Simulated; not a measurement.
ClH₇OSi₃, SMILES `O[SiH](Cl)[SiH2][SiH3]`. Charge 0, multiplicity 1.

```xyz
12

O    -2.602   -1.428   -0.713
Si   -1.485   -0.734    0.265
Cl   -2.194    1.056    1.023
Si    0.533   -0.208   -0.797
Si    1.901    1.008    0.658
H    -2.832   -0.979   -1.529
H    -1.339   -1.665    1.405
H     1.211   -1.460   -1.237
H     0.221    0.604   -2.009
H     3.242    1.229    0.054
H     2.067    0.254    1.929
H     1.275    2.323    0.951
```

What are the harmonic wavenumbers in cm⁻¹ at PBE0-D4/def2-TZVP (finite differences of forces, unscaled)? (Estimate.)

The program gave: 31, 61, 93, 144, 177, 234, 291, 340, 392, 448, 494, 516, 540, 665, 688, 779, 789, 868, 870, 913, 928, 938, 940, 2195, 2207, 2217, 2226, 2237, 2249, 3916.

Is this a minimum?

Yes, all 30 modes are real.

Give the ideal-gas thermochemistry at 298.15 K and 1 bar (rigid rotor, harmonic oscillator; point group C1, symmetry number 1).

Zero-point energy 175.8 kJ/mol; H(298) − E = 203.9 kJ/mol; entropy 414.7 J/(mol·K), of which translation 170.7, rotation 122.7, vibration 121.3; G(298) − E = 80.3 kJ/mol. Modes under 100 cm⁻¹ are hindered rotations or soft bends, so the harmonic entropy is rough.

And at 400, 500, 600, 800 and 1000 K?


| T (K) | H − E (kJ/mol) | S (J/mol/K) | G − E (kJ/mol) |
| --- | --- | --- | --- |
| 400 | 220.3 | 461.7 | 35.6 |
| 500 | 238.4 | 502.1 | -12.7 |
| 600 | 258.0 | 537.8 | -64.7 |
| 800 | 300.7 | 599.0 | -178.6 |
| 1000 | 346.7 | 650.3 | -303.6 |

Rotational constants (cm⁻¹)?

0.0867, 0.03612, 0.02744.

Wall-clock times of runs on this molecule (12 atoms): PBE0-D4/def2-TZVP relaxation, 35 s; PBE0-D4/def2-TZVP vibrational analysis, 2 min. They ran on 4 threads of Intel Xeon 6975P-C. The hosts were shared, and the program was a development build.
